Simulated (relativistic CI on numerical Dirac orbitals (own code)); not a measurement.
## Po XXVII: sensitivity of the levels to the model

Base calculation: Dirac-Coulomb-Breit CI, separate exchange-only KLI orbitals for each configuration, QED by a radiative potential, unscaled Slater integrals.

CI space (outside the closed core [Ar] 3d10): 4s2 4p6 4d10 4f12, 4s2 4p6 4d10 4f11 5s, 4s2 4p6 4d10 4f10 5s2, 4s2 4p6 4d9 4f13, 4s2 4p6 4d10 4f11 5p, 4s2 4p6 4d10 4f10 5s 5p, 4s2 4p6 4d8 4f14, 4s2 4p6 4d10 4f10 5p2, 4s2 4p6 4d10 4f10 5s 5d, 4s2 4p6 4d10 4f11 5d, 4s2 4p5 4d10 4f13, 4s2 4p6 4d9 4f11 5s2, 4s2 4p6 4d9 4f12 5s, 4s2 4p6 4d10 4f11 5f, 4s2 4p6 4d10 4f11 6s, 4s2 4p6 4d10 4f11 6p, 4s2 4p6 4d9 4f12 5p, 4s 4p6 4d10 4f13, 4s2 4p6 4d10 4f11 5g, 4s2 4p6 4d8 4f13 5s, 4s2 4p6 4d10 4f11 6d, 4s2 4p4 4d10 4f14, 4s2 4p6 4d10 4f11 7s, 4s2 4p6 4d10 4f11 6g, 4s2 4p5 4d9 4f14, 4s2 4p5 4d10 4f12 5s, 4p6 4d10 4f14, 4s 4p6 4d10 4f11 5s2, 4s 4p6 4d9 4f14, 4s 4p6 4d9 4f13 5s, 4s 4p6 4d10 4f12 5s, 4s2 4p4 4d10 4f13 5s, 4s 4p5 4d10 4f14, 4s 4p6 4d10 4f12 6s, 4s 4p6 4d10 4f12 7s. Levels of other configurations are missing.

The lowest level and the first level of each name with at least 55 % of one term (blank where a level has no safe partner in the second run):

| Level | Base (cm⁻¹) | Shift (cm⁻¹) |
| --- | --- | --- |
| 4s2 4p6 4d10 4f12 3H_6 | 0 | 0 |
| 4s2 4p6 4d10 4f12 3F_4 | 10978 | +17 |
| 4s2 4p6 4d10 4f12 3H_5 | 46883 | -409 |
| 4s2 4p6 4d10 4f12 3F_3 | 61924 | -414 |
| 4s2 4p6 4d10 4f12 3P_0 | 98806 | -149 |
| 4s2 4p6 4d10 4f12 3H_4 | 103039 | -835 |
| 4s2 4p6 4d10 4f12 1I_6 | 109184 | -428 |
| 4s2 4p6 4d10 4f12 3P_1 | 117946 | -450 |
| 4s2 4p6 4d10 4f12 1S_0 | 222429 | -836 |
| 4s2 4p6 4d10 4f11 5s 5I°_8 | 699017 | -8359 |
| 4s2 4p6 4d10 4f11 5s 5I°_7 | 749874 | -8363 |
| 4s2 4p6 4d10 4f11 5s 3K°_8 | 795532 | -8350 |
| 4s2 4p6 4d10 4f11 5s 3P°_0 | 811865 | -8351 |
| 4s2 4p6 4d10 4f11 5s 3K°_6 | 820683 | -8348 |

At this charge transitions that keep the count of f electrons are usually good to a few per cent. Terms inside the open d or f shell come out too wide with unscaled integrals, by 10 to 20 % near the neutral atom and by less at high charge. Levels that differ in their count of f electrons can be misplaced by several ten thousand cm⁻¹, since the correlation energy of f electrons is missing or only estimated; rates across such gaps can be off by orders of magnitude.

Task: One thing was changed in a second run, which moved the levels as shown. Which?
A. one mean potential for all configurations
B. QED terms removed
C. Breit term removed
D. P86 correlation estimate
E. configuration mixing switched off

Result: A. One mean potential for all configurations. One potential for all configurations removes the relaxation of the orbitals, which moves whole configurations and changes the integrals a little.

LS names give the leading component of a level, which can be under half, so a name can repeat, a term be missing and a line seem to break the LS rules.

Cost: of two timed runs behind this, the shorter took 13 s of wall time and the longer 15 s, on one thread (processor not recorded).
